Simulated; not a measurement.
The same substitution along the group B, Al, In.

Isolated molecules relaxed with PBE0-D4/def2-TZVP; ΔE leaves out vibrations. CCSD(T)/CBS adds triple-zeta CCSD(T) − MP2 to the extrapolated MP2 energy (def2 sets, frozen cores). This one scheme is used for every species. Functionals use def2-TZVPP. def2 core potentials past Kr. For In outer-core shells are correlated without core-valence functions, which leaves a few kJ/mol of doubt a bond. One conformer a species, not always the lowest.

| reaction | CCSD(T)/CBS(def2) (kJ/mol) |
| --- | --- |
| `CCBO` + `OCF` → `CCOCF` + `BO` | 68 |
| `C[CH2][AlH][OH]` + `OCF` → `CCOCF` + `[OH][AlH2]` | 57 |
| `C[CH2][InH][OH]` + `OCF` → `CCOCF` + `[OH][InH2]` | ? |

Q: Fill in the missing values. (Estimate.)

A: The calculation gave: `C[CH2][InH][OH]` + `OCF` → `CCOCF` + `[OH][InH2]`: +44.8 kJ/mol.

Largest T1 diagnostic: 0.017, for `[OH][InH2]`.

Wall times of runs on species here: PBE0-D4/def2-TZVP vibrational analysis (8 runs), 13 s to 4 min each. They ran on 2 to 4 threads of various AMD EPYC, Arm Neoverse and Intel Xeon processors (where recorded). Some shared hosts; development build.
